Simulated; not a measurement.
Cost and result up the ladder for WSMe4 (C₄H₁₂SW) (18 atoms). Total charge 0; singlet. Geometry: PBE0-D4/def2-SVP.

```xyz
18

W    -0.2712   -0.2439   -0.5642
S    -1.1328   -1.0180   -2.3544
C    -1.4124    1.3858    0.2231
H    -1.4777    2.1895   -0.5276
H    -0.9599    1.7904    1.1430
H    -2.4386    1.0523    0.4448
C     1.1314    1.3198   -0.9711
H     1.5815    1.7119   -0.0447
H     0.6300    2.1440   -1.5031
H     1.9319    0.9387   -1.6253
C     1.5093   -1.2987   -0.0210
H     2.2523   -1.2199   -0.8306
H     1.2799   -2.3673    0.1182
H     1.9482   -0.9019    0.9087
C    -1.0342   -1.2321    1.1734
H    -0.8165   -2.3106    1.1161
H    -2.1288   -1.1145    1.2173
H    -0.5923   -0.8255    2.0975
```

The program on 4 threads of INTEL XEON PLATINUM 8581C on a shared host. Times are rough, and most runs start from the orbitals of an earlier one. ωB97M-V/def2-TZVP serves as the yardstick here, not as an exact answer. Differences are given only for rows in sets of like size (and for xTB, whose basis is part of the method), since another set adds its own error. Binding counts from free atoms at the same level (W quintet, S triplet, C triplet, H doublet; other spins of the atoms weren't run), without zero-point energy or a counterpoise term.

In the def2 sets W takes a core potential; there is no spin–orbit coupling. B3LYP takes the VWN-RPA correlation. Correlated methods freeze 9 core orbitals; core or outer-core shells of W are correlated, in sets that lack core-valence functions. The rows differ in basis, and correlated rows in double-zeta sets carry the largest basis error.

Correlated methods converge slowly with the basis, most of all in double-zeta sets.

```json
{"level": "B3LYP-D4/def2-TZVP", "functions": "273", "wall time": "3.7 s"}
{"level": "BHLYP-D4/def2-TZVP", "functions": "273", "wall time": "3.9 s"}
{"level": "MP2/def2-TZVP", "functions": "273", "wall time": "4.4 s"}
{"level": "B3LYP-D4/def2-TZVPD", "functions": "345", "wall time": "6.5 s"}
{"level": "ωB97M-V/def2-TZVP", "functions": "273", "wall time": "11 s"}
{"level": "CCSD(T)/def2-SVP", "functions": "166", "wall time": "37 s"}
```

(1) Estimate what each level gives for the binding energy per atom (eV).

## Answers

(1) 
```
              level  binding energy per atom (eV)  difference from ωB97M-V/def2-TZVP (eV)                         remarks
 B3LYP-D4/def2-TZVP                          3.87                                    0.02                               –
 BHLYP-D4/def2-TZVP                          3.75                                   -0.10                               –
      MP2/def2-TZVP                          3.82                                   -0.03  test for broken spin undecided
B3LYP-D4/def2-TZVPD                          3.88                                    0.02                               –
  ωB97M-V/def2-TZVP                          3.85                                    0.00                               –
   CCSD(T)/def2-SVP                          3.69                                       –  test for broken spin undecided
```

Hardware for the timed runs behind this: 4 threads of Intel Xeon Platinum 8581C. The machines were shared with other jobs. The program was a development build.
